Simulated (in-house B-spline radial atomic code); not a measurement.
The outermost shell (largest non-relativistic mean radius) with and without relativity; Dirac values are averaged over j. Computed with an all-electron radial atomic-structure program (B-spline basis): non-relativistic Hartree-Fock and Dirac-Hartree-Fock, averages of the configuration (point nuclei without relativity, finite nuclei with it).

For ions that NIST doesn't list, the configuration is carried over from the isoelectronic series.

| ion | configuration | outermost shell | radius non-relativistic (bohr) | radius Dirac (bohr) | radius change (%) | level non-relativistic (eV) | level Dirac (eV) | spin-orbit splitting (eV) |
| --- | --- | --- | --- | --- | --- | --- | --- | --- |
| Mt+ | [Rn] 5f14 6d6 7s2 | 7s | 3.3312 | 2.5839 | -22.435 | -13.424 | -18.909 | - |
| Ds+ | [Rn] 5f14 6d7 7s2 | ? | ? | ? | ? | ? | ? | ? |
| Rg+ | [Rn] 5f14 6d9 7s1 | 7s | 3.3524 | 2.4506 | -26.901 | -13.058 | -20.358 | - |
| Cn+ | [Rn] 5f14 6d10 7s1 | 7s | 3.2944 | 2.3741 | -27.937 | -13.290 | -21.268 | - |
| Fl+ | [Rn] 5f14 6d10 7s2 7p1 | ? | ? | ? | ? | ? | ? | ? |
| Mc+ | [Rn] 5f14 6d10 7s2 7p2 | 7p | 3.1891 | 2.9603 | -7.1752 | -13.797 | -14.864 | 6.7978 |
| Lv+ | [Rn] 5f14 6d10 7s2 7p3 | 7p | 2.9952 | 2.7876 | -6.9289 | -15.263 | -16.56 | 8.4458 |
| Ts+ | [Rn] 5f14 6d10 7s2 7p4 | 7p | 2.8333 | 2.6422 | -6.7472 | -16.729 | -18.282 | 10.233 |
| Og+ | [Rn] 5f14 6d10 7s2 7p5 | 7p | 2.695 | 2.5169 | -6.6109 | -18.202 | -20.041 | 12.17 |

Q: Fill in the row of Ds+.

A: outermost shell: 7s; radius non-relativistic (bohr): 3.264; radius Dirac (bohr): 2.499; radius change (%): -23.438; level non-relativistic (eV): -13.720; level Dirac (eV): -19.799.

Q: Fill in the row of Fl+.

A: outermost shell: 7p; radius non-relativistic (bohr): 3.4295; radius Dirac (bohr): 3.1717; radius change (%): -7.5182; level non-relativistic (eV): -12.317; level Dirac (eV): -13.181; spin-orbit splitting (eV): 5.2775.

Timing: 18 timed runs behind this needed 0.13 to 3.8 s of wall time each (median 1.2 s), on one thread (processor not recorded).
